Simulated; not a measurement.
Series Snvinyl3X: PBE0-D4/def2-SVP single points on relaxed structures, gas phase. Core potentials for Sn, no spin–orbit coupling. Binding counts from free atoms in the multiplicity of their measured ground term, without zero-point energy. The structures are stationary points that may keep the symmetry of their start.

(1) Estimate the order by HOMO (eV), lowest first.
A. Sn(vinyl)3Br (C6H9BrSn) (singlet)
B. Sn(vinyl)3(NMe2) (C8H15NSn) (singlet)
C. Sn(vinyl)3(OEt) (C8H14OSn) (singlet)

(1) A (-7.71), C (-6.90), B (-5.66).

In full:

| species | atoms | state | geometry | HOMO (eV) | LUMO (eV) | gap (eV) | binding per atom (eV) | point group (within 0.1 Å) |
| --- | --- | --- | --- | --- | --- | --- | --- | --- |
| Sn(vinyl)3Br (C6H9BrSn) | 17 | singlet | PBE-D4/def2-SVP | -7.71 | -0.53 | 7.17 | 4.14 | – |
| Sn(vinyl)3(OEt) (C8H14OSn) | 24 | singlet | r2SCAN-D4/def2-SVP | -6.90 | -0.72 | 6.18 | 4.20 | – |
| Sn(vinyl)3(NMe2) (C8H15NSn) | 25 | singlet | PBE-D4/def2-SVP | -5.66 | -0.38 | 5.28 | 4.13 | – |

The gap (eV) runs from 5.28 (Sn(vinyl)3(NMe2)) to 7.17 (Sn(vinyl)3Br).

Timing: 9 of the runs behind this (inputs of 17 to 25 atoms) needed 2.5 to 43 s of wall time each (median 8 s), on 2 threads of AMD EPYC 7R13, plus one NVIDIA H100 GPU for 8 of the runs. The hosts and some GPUs were shared, and the program was a development build.
